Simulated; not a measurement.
Calculated with an electronic-structure code (gas phase, PBE0-D4/def2-TZVP geometries, no zero-point term in ΔE). CCSD(T)/CBS is the MP2 limit (def2-TZVPP, def2-QZVPP) plus CCSD(T) − MP2 in def2-TZVPP, frozen cores. DFT in def2-TZVPP. B3LYP here is the variant with VWN-RPA as its local correlation; programs differ in this. One conformer a species, not always the lowest.

Consider the substitution at a C–O bond: `CO[Si](F)(Cl)Cl` + `O[SiH](O)S` → `CO[SiH](O)S` + `O[Si](F)(Cl)Cl`.

```tsv
level	ΔE (kJ/mol)
B3LYP-D4	2.7
r2SCAN	1.7
```

(1) What does CCSD(T)/CBS give? (Best estimate.)

Largest T1 diagnostic among the species: 0.011.

Results:

(1) The calculation gave: +2.3 kJ/mol. The listed levels differ from it by 0.4, -0.6 kJ/mol.

CCSD(T)/CBS has its own doubt, a few kJ/mol and more with outer-core shells, so smaller differences from it don't rank the levels.

Wall times of runs on species here: PBE0-D4/def2-TZVP vibrational analysis (3 runs), 1.7 to 1.9 min each. They ran on 2 to 4 threads of Arm Neoverse V1 (where recorded). Some shared hosts; development build.
